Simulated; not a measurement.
Input:

Input:
```yaml
crystal:
  periodic: [false, false, false]
  atoms:
    - {symbol: Te, position_ang: [0.00000000, 0.00000000, 0.00000000]}
    - {symbol: Cl, position_ang: [0.00000000, 0.00000000, 2.60950906]}
    - {symbol: Cl, position_ang: [-0.00000000, -0.00000000, -2.60950906]}
basis:
  gaussian:
    orbitals: def2-TZVPP
hamiltonian:
  xc: pbe
total_charge: -1
magnetization: {spin_polarized: true, initial_magnetization: 1}
correlation: {method: rpa, electrons: outside_noble_gas}
```

### Question
Which total energy does the run end on?

### Answer
-1186.94492 Eh (RPA@PBE/def2-TZVPP). The basis has 134 functions.
